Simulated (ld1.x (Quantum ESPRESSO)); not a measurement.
**Po (Z = 84): PAW pseudisation with PBE, scalar-relativistic reference atom.**

```
Element                 : Po (Z = 84)
Generator               : ld1.x (Quantum ESPRESSO) 7.5
Type                    : PAW
Functional              : PBE
Relativity              : scalar-relativistic
Frozen core             : [Xe] 4f14 5d10
Valence charge          : 6
Reference configuration : 6s2 6p4
Partial waves           : 6s (bound): rcut 1.05, rcutus 1.40 bohr; 6s channel at -0.85 Ry: rcut 1.05, rcutus 1.40 bohr; 6p (bound): rcut 2.45, rcutus 2.65 bohr; 6p channel at 2.15 Ry: rcut 2.45, rcutus 2.65 bohr
Local potential         : all-electron potential smoothed inside 2.55 bohr (lloc = -2)
Core correction         : Bessel-smoothed model core, default radius (core density twice the valence density)
Augmentation charge     : GAUSS, radius 1.00 bohr
```

Does this generation succeed?

No. ld1.x (Quantum ESPRESSO) 7.5 stopped with "new_paw_hamiltonian: negative rho": the spherical valence density built from the smooth waves and the augmentation charge turned negative at some radius.

Time and hardware: the run behind this lasted 0.23 s of wall time on one thread (processor not recorded).
